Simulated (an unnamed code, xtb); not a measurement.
**Isomers of C6H9FO in order of energy**

7 gas-phase structures of C6H9FO, from a drawn sample of its isomers (lower ones may exist). Each was relaxed with GFN2-xTB; where two conformers were screened, the lower at r2SCAN-D4/def2-SVP//GFN2-xTB is listed:

A. `F[C@@H]1COC12CCC2`, a singlet
B. `COC1=CC[C@H](F)C1`, a singlet
C. `C[C@@H]1CC[C@H](F)C1=O`, a singlet
D. `C[C@]1(F)CC=COC1`, a singlet
E. `C[C@@H]1C=C(F)O[C@@H]1C`, a singlet
F. `CC[C@]1(F)CCC1=O`, a singlet
G. `CC1=C(CF)OCC1`, a singlet

Problem. Which do you expect lowest at r2SCAN-D4/def2-SVP//GFN2-xTB, and how would the others follow?

Solution. Calculated order at r2SCAN-D4/def2-SVP//GFN2-xTB: C (0.0), D (9.8), E (13.0), F (15.2), B (17.1), G (18.3), A (40.0) kcal/mol.

Energies above the lowest of each column, in kcal/mol; the last columns are at r2SCAN-D4/def2-SVP geometries and were run for some of them only (a dash: not run or not comparable):

| structure | GFN2-xTB | HF/STO-3G | r2SCAN-D4/def2-SVP//GFN2-xTB | r2SCAN-D4/def2-SVP | CCSD(T)/def2-SVP + ΔMP2/def2-TZVPP |
| --- | --- | --- | --- | --- | --- |
| C | 0.0 | 0.0 | 0.0 | 0.0 | 0.0 |
| D | 5.9 | 13.4 | 9.8 | 10.1 | 10.4 |
| E | 6.0 | 8.0 | 13.0 | 12.3 | 13.7 |
| F | 14.5 | 18.8 | 15.2 | 15.2 | – |
| B | 7.3 | 15.9 | 17.1 | 16.9 | – |
| G | 7.3 | 13.0 | 18.3 | 18.4 | – |
| A | 19.0 | 16.6 | 40.0 | – | – |

Every level run on C puts it lowest or level with the lowest. Some further structures that were screened fall inside this span and aren't listed. Flexible structures stand in one conformer each, not always the lowest. Frequencies (GFN2-xTB) were run for C, D, E alone. ΔMP2 is the change of the MP2 energy from the smaller to the larger basis.

Over these structures GFN2-xTB departs from r2SCAN-D4/def2-SVP//GFN2-xTB by 5.4 kcal/mol on average once a common shift is removed. The r2SCAN-D4/def2-SVP//GFN2-xTB energy: about 2.2 s on a shared host (unnamed code, xtb 6.7.1).

Hardware for the timed runs behind this: 4 threads of Arm Neoverse V1. The machines were shared with other jobs. The unnamed code was a development build.
